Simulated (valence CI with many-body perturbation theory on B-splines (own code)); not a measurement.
Og CV: electric-dipole lines

Level of theory: valence CI with perturbative core correlation (CI+MBPT): four valence electrons over a frozen Dirac-Fock core [Ne], a basis of 11 s, 11 p, 9 d, 7 f, 5 g, 2 h, 1 i functions for each j, with the one-electron correlation potential Σ1 (screened to all orders), the two-electron term Σ2, the three-electron term Σ3, Breit, model QED; selected single and double excitations, second order for the rest (own B-spline code, finite nucleus).

The last digits are not significant, and no measured levels were compared; by estimate large intervals hold to a few tenths of a per cent, small ones and those within an open d or f shell to about a per cent. The start configuration was taken from a lighter ion of the sequence.

Lines 151 to 200 of 246 in falling wavelength, among levels below 9969.0 eV, chosen from the strongest by gf and those to the six lowest levels. Wavelengths and rates use the calculated energies. Electric multipoles are in the length gauge, E1 and E2 with the static RPA response of the core. Weak lines are less certain than strong ones. Lines between different terms over intervals too small for the method are left out, as are lines whose strength nearly cancels. The highest levels of a list are the least certain.

Levels are named by their leading jj configuration (3d3/2^4 stands for four electrons in 3d with j = 3/2), which in mixed levels can hold well under half, so a name can repeat and another be missing. Letters in brackets count levels of one name in rising energy.

| λ vac (nm) | Upper | Lower | A (s⁻¹) | S (a.u.) with core polarisation | S without |
| --- | --- | --- | --- | --- | --- |
| 0.2747 | (3s^2 3d3/2^2) J=2 | (3s^2 3p1/2 3d3/2) J=1 | 6.23e+14 | 3.19e-02 | 3.22e-02 |
| 0.2740 | (3s 3p1/2 3p3/2 3d3/2) J=2 [d] | (3s^2 3p1/2 3d3/2) J=2 | 1.37e+14 | 6.97e-03 | 7.05e-03 |
| 0.2739 | (3s 3p1/2 3p3/2 3d3/2) J=3 [b] | (3s 3p1/2^2 3p3/2) J=2 | 1.16e+14 | 8.24e-03 | 8.33e-03 |
| 0.2736 | (3s 3p1/2 3p3/2 3d3/2) J=1 [d] | (3s^2 3p1/2 3d3/2) J=2 | 3.37e+12 | 1.02e-04 | 1.03e-04 |
| 0.2734 | (3s^2 3p3/2 3d3/2) J=3 | (3s^2 3p1/2 3p3/2) J=2 | 2.73e+14 | 1.92e-02 | 1.95e-02 |
| 0.2732 | (3s 3p1/2 3p3/2 3d3/2) J=1 [b] | (3s 3p1/2^2 3p3/2) J=2 | 8.00e+13 | 2.42e-03 | 2.44e-03 |
| 0.2731 | (3s^2 3d3/2 3d5/2) J=3 | (3s^2 3p1/2 3d5/2) J=3 | 3.22e+14 | 2.27e-02 | 2.29e-02 |
| 0.2730 | (3s 3p1/2 3p3/2 3d3/2) J=3 [c] | (3s 3p1/2^2 3p3/2) J=2 | 1.85e+14 | 1.30e-02 | 1.32e-02 |
| 0.2728 | (3s 3p1/2 3p3/2 3d3/2) J=1 [c] | (3s 3p1/2^2 3p3/2) J=2 | 2.20e+14 | 6.61e-03 | 6.69e-03 |
| 0.2727 | (3s^2 3d3/2 3d5/2) J=3 | (3s^2 3p1/2 3d5/2) J=2 | 1.88e+14 | 1.32e-02 | 1.33e-02 |
| 0.2727 | (3s 3p1/2 3d3/2^2) J=1 [a] | (3s 3p1/2^2 3d3/2) J=2 | 2.22e+14 | 6.65e-03 | 6.73e-03 |
| 0.2724 | (3s 3p1/2 3p3/2 3d3/2) J=2 [c] | (3s 3p1/2^2 3p3/2) J=2 | 4.11e+14 | 2.05e-02 | 2.07e-02 |
| 0.2724 | (3s^2 3p3/2 3d3/2) J=2 | (3s^2 3p1/2 3p3/2) J=2 | 4.62e+14 | 2.31e-02 | 2.33e-02 |
| 0.2724 | (3s 3p1/2 3p3/2 3d3/2) J=2 [d] | (3s 3p1/2^2 3p3/2) J=1 | 1.87e+14 | 9.33e-03 | 9.44e-03 |
| 0.2723 | (3s^2 3p3/2 3d3/2) J=1 | (3s^2 3p1/2 3p3/2) J=2 | 4.00e+13 | 1.20e-03 | 1.21e-03 |
| 0.2721 | (3s^2 3d3/2 3d5/2) J=4 | (3s^2 3p1/2 3d5/2) J=3 | 4.29e+14 | 3.84e-02 | 3.89e-02 |
| 0.2721 | (3s^2 3d3/2 3d5/2) J=2 | (3s^2 3p1/2 3d5/2) J=3 | 1.17e+14 | 5.83e-03 | 5.89e-03 |
| 0.2720 | (3s 3p1/2 3d3/2^2) J=0 | (3s 3p1/2^2 3d3/2) J=1 | 4.65e+14 | 4.62e-03 | 4.67e-03 |
| 0.2720 | (3s 3p1/2 3p3/2 3d3/2) J=1 [d] | (3s 3p1/2^2 3p3/2) J=1 | 5.86e+14 | 1.75e-02 | 1.77e-02 |
| 0.2719 | (3s 3p1/2 3d3/2^2) J=1 [b] | (3s 3p1/2^2 3d3/2) J=2 | 6.40e+13 | 1.90e-03 | 1.93e-03 |
| 0.2718 | (3s^2 3d3/2^2) J=0 | (3s^2 3p1/2 3d3/2) J=1 | 9.84e+14 | 9.75e-03 | 9.86e-03 |
| 0.2717 | (3s 3p1/2 3d3/2^2) J=1 [a] | (3s 3p1/2^2 3d3/2) J=1 | 1.72e+14 | 5.11e-03 | 5.16e-03 |
| 0.2717 | (3s^2 3d3/2 3d5/2) J=2 | (3s^2 3p1/2 3d5/2) J=2 | 3.86e+14 | 1.91e-02 | 1.93e-02 |
| 0.2717 | (3s^2 3p3/2 3d3/2) J=2 | (3s^2 3p1/2 3p3/2) J=1 | 1.85e+14 | 9.17e-03 | 9.26e-03 |
| 0.2716 | (3s^2 3p3/2 3d3/2) J=1 | (3s^2 3p1/2 3p3/2) J=1 | 4.88e+14 | 1.45e-02 | 1.46e-02 |
| 0.2715 | (3s 3p1/2 3p3/2 3d3/2) J=0 [b] | (3s 3p1/2^2 3p3/2) J=1 | 4.21e+14 | 4.16e-03 | 4.20e-03 |
| 0.2714 | (3s^2 3p3/2 3d3/2) J=0 | (3s^2 3p1/2 3p3/2) J=1 | 4.23e+14 | 4.17e-03 | 4.22e-03 |
| 0.2714 | (3s 3p1/2 3d3/2^2) J=2 [c] | (3s 3p1/2^2 3d3/2) J=2 | 5.50e+14 | 2.72e-02 | 2.75e-02 |
| 0.2714 | (3s^2 3p1/2 3d3/2) J=1 | (3s^2 3p1/2^2) J=0 | 6.06e+14 | 1.79e-02 | 1.81e-02 |
| 0.2711 | (3s^2 3d3/2 3d5/2) J=1 | (3s^2 3p1/2 3d5/2) J=2 | 4.78e+14 | 1.41e-02 | 1.43e-02 |
| 0.2710 | (3s 3p1/2 3d3/2^2) J=1 [b] | (3s 3p1/2^2 3d3/2) J=1 | 4.27e+14 | 1.26e-02 | 1.27e-02 |
| 0.2705 | (3s 3p1/2 3d3/2^2) J=2 [c] | (3s 3p1/2^2 3d3/2) J=1 | 1.04e+14 | 5.06e-03 | 5.12e-03 |
| 0.2698 | (3s 3p1/2 3p3/2 3d3/2) J=2 [d] | (3s 3p1/2^2 3p3/2) J=2 | 1.14e+14 | 5.51e-03 | 5.57e-03 |
| 0.2695 | (3s 3p1/2 3p3/2 3d3/2) J=1 [d] | (3s 3p1/2^2 3p3/2) J=2 | 4.42e+12 | 1.28e-04 | 1.29e-04 |
| 0.2689 | (3s^2 3d3/2^2) J=2 | (3s^2 3p1/2 3d3/2) J=2 | 2.96e+14 | 1.42e-02 | 1.44e-02 |
| 0.2674 | (3s^2 3d3/2^2) J=2 | (3s 3p1/2^2 3p3/2) J=1 | 1.68e+11 | 7.92e-06 | 8.07e-06 |
| 0.2649 | (3s^2 3d3/2^2) J=2 | (3s 3p1/2^2 3p3/2) J=2 | 3.44e+12 | 1.58e-04 | 1.60e-04 |
| 0.2646 | (3s^2 3d3/2^2) J=0 | (3s 3p1/2^2 3p3/2) J=1 | 1.39e+12 | 1.27e-05 | 1.28e-05 |
| 0.2432 | (3s 3p1/2 3p3/2 3d5/2) J=2 [a] | (3s^2 3p1/2 3d3/2) J=2 | 3.10e+10 | 1.10e-06 | 1.11e-06 |
| 0.2424 | (3s 3p1/2 3p3/2 3d5/2) J=3 [a] | (3s^2 3p1/2 3d3/2) J=2 | 6.80e+09 | 3.35e-07 | 3.38e-07 |
| 0.2419 | (3s 3p1/2 3p3/2 3d5/2) J=2 [a] | (3s 3p1/2^2 3p3/2) J=1 | 1.67e+11 | 5.82e-06 | 5.87e-06 |
| 0.2411 | (3s 3p1/2 3p3/2 3d5/2) J=1 [a] | (3s^2 3p1/2 3d3/2) J=2 | 2.60e+11 | 5.39e-06 | 5.45e-06 |
| 0.2409 | (3s 3p1/2 3d3/2^2) J=2 [a] | (3s^2 3p1/2 3p3/2) J=2 | 3.98e+10 | 1.37e-06 | 1.40e-06 |
| 0.2407 | (3s 3p1/2 3p3/2 3d5/2) J=2 [b] | (3s^2 3p1/2 3d3/2) J=2 | 9.54e+11 | 3.28e-05 | 3.32e-05 |
| 0.2403 | (3s 3p1/2 3d3/2^2) J=2 [a] | (3s^2 3p1/2 3p3/2) J=1 | 2.22e+11 | 7.62e-06 | 7.72e-06 |
| 0.2402 | (3s 3p1/2 3p3/2 3d5/2) J=3 [c] | (3s^2 3p1/2 3d3/2) J=2 | 2.58e+10 | 1.24e-06 | 1.25e-06 |
| 0.2399 | (3s 3p1/2 3p3/2 3d5/2) J=1 [a] | (3s 3p1/2^2 3p3/2) J=1 | 1.01e+12 | 2.07e-05 | 2.09e-05 |
| 0.2399 | (3s 3p1/2 3p3/2 3d5/2) J=2 [a] | (3s 3p1/2^2 3p3/2) J=2 | 8.60e+11 | 2.93e-05 | 2.96e-05 |
| 0.2395 | (3s 3p1/2 3p3/2 3d5/2) J=2 [b] | (3s 3p1/2^2 3p3/2) J=1 | 7.43e+11 | 2.52e-05 | 2.54e-05 |
| 0.2391 | (3s 3p1/2 3p3/2 3d5/2) J=3 [a] | (3s 3p1/2^2 3p3/2) J=2 | 4.04e+11 | 1.91e-05 | 1.93e-05 |

The calculation behind this took 3.8 min (wall time) on one thread of Arm Neoverse V2. The host was shared with other jobs.
